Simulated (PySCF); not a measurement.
Job file and geometry (Å, from GFN2-xTB) of an NMR shielding run on `ClC(C(C(=C)[O][GeH3])=C)(Cl)Cl`, C5H7Cl3GeO, PySCF, GIAO PBE0/pcSseg-1 NMR shielding, non-relativistic, gas phase; density fitting, a coarse starting grid and PySCF grid level 2 are the driver's defaults:

```
$ OMP_NUM_THREADS=1 python probes_run.py task.json out

{"job": {"kind": "nmr", "xc": "PBE0", "basis": "pcSseg-1"}, "charge": 0, "multiplicity": 1}
C      0.520312     0.251977    -1.230795
C      0.227652     0.023450     0.045938
O      1.104625     0.214938     1.062210
Ge     2.729633     0.893184     0.989508
C     -1.071000    -0.500674     0.535168
C     -1.121854    -1.224475     1.650376
C     -2.301928    -0.195614    -0.268327
Cl    -2.307919     1.494583    -0.825955
Cl    -3.801377    -0.439689     0.649340
Cl    -2.383356    -1.273750    -1.694345
H      1.500715     0.613907    -1.500101
H     -0.172502     0.072225    -2.028320
H      3.608624     0.004833     0.157039
H      3.054336     0.854360     2.440218
H      2.662736     2.278167     0.417673
H     -2.038824    -1.619665     2.048115
H     -0.216871    -1.435728     2.191810
```

Question: Write the output of this run.

Answer: 
```
coarse grid: 74752 points
cycle   1  E = -3725.9671831581  dE =  9.031e-01  |g| = 1.216e+00  |ddm| = 4.306e+00
cycle   2  E = -3725.5898776274  dE =  3.773e-01  |g| = 1.823e+00  |ddm| = 2.397e+00
cycle   3  E = -3726.1491457368  dE = -5.593e-01  |g| = 3.254e-01  |ddm| = 1.955e+00
cycle   4  E = -3726.1689640501  dE = -1.982e-02  |g| = 1.045e-01  |ddm| = 4.265e-01
cycle   5  E = -3726.1709568345  dE = -1.993e-03  |g| = 3.293e-02  |ddm| = 1.158e-01
cycle   6  E = -3726.1712316998  dE = -2.749e-04  |g| = 6.251e-03  |ddm| = 3.582e-02
cycle   7  E = -3726.1712392434  dE = -7.544e-06  |g| = 2.237e-03  |ddm| = 7.813e-03
final grid: 153128 points
cycle   8  E = -3726.1712980013  dE =  1.796e-06  |g| = 3.668e-03  |ddm| = 5.740e-03
cycle   9  E = -3726.1712906050  dE =  7.396e-06  |g| = 6.847e-03  |ddm| = 9.772e-03
cycle  10  E = -3726.1713008086  dE = -1.020e-05  |g| = 4.440e-04  |ddm| = 6.737e-03
cycle  11  E = -3726.1713008533  dE = -4.465e-08  |g| = 9.492e-05  |ddm| = 4.802e-04
cycle  12  E = -3726.1713008553  dE = -2.078e-09  |g| = 5.289e-06  |ddm| = 9.468e-05
cycle  13  E = -3726.1713008553  dE = -2.728e-12  |g| = 3.334e-06  |ddm| = 9.942e-06
converged SCF energy = -3726.1713008553

GIAO shielding tensors (ppm)
atom      isotropic    diamagn.    paramagn.     s11        s22        s33       span
  0 C       89.351     256.312    -166.961      6.471     98.571    163.012    156.541
  1 C       24.126     248.151    -224.025    -82.276     50.698    103.958    186.234
  2 O      234.649     406.155    -171.506    150.369    265.819    287.760    137.391
  3 Ge    1427.161    2755.577   -1328.416   1312.218   1342.814   1626.450    314.232
  4 C       31.630     258.531    -226.901    -76.641     46.322    125.208    201.849
  5 C       57.543     247.709    -190.166    -39.780     42.760    169.649    209.429
  6 C       67.370     235.645    -168.275     52.203     62.104     87.802     35.599
  7 Cl     447.120    1144.756    -697.636    150.280    299.561    891.519    741.239
  8 Cl     477.999    1144.979    -666.980    141.990    355.277    936.731    794.741
  9 Cl     413.297    1145.021    -731.724     81.605    240.463    917.823    836.218
 10 H       27.187      31.574      -4.387     23.883     26.534     31.143      7.260
 11 H       26.391      29.977      -3.587     22.298     26.247     30.627      8.328
 12 H       26.613      28.131      -1.519     20.087     22.358     37.394     17.307
 13 H       26.930      28.177      -1.246     19.501     22.993     38.297     18.796
 14 H       26.705      28.061      -1.355     19.947     22.909     37.260     17.313
 15 H       25.148      29.103      -3.954     22.113     22.525     30.808      8.695
 16 H       25.393      30.663      -5.270     22.285     23.867     30.026      7.740
```

Relativistic effects, spin–orbit coupling among them, are left out; they matter for Ge and for the light atoms bonded to it.

Size and cost of the density-fitted run: 250 basis functions, 3.8 min wall time on 1 thread of an Intel Xeon, shared host; peak memory 1.3 GiB.
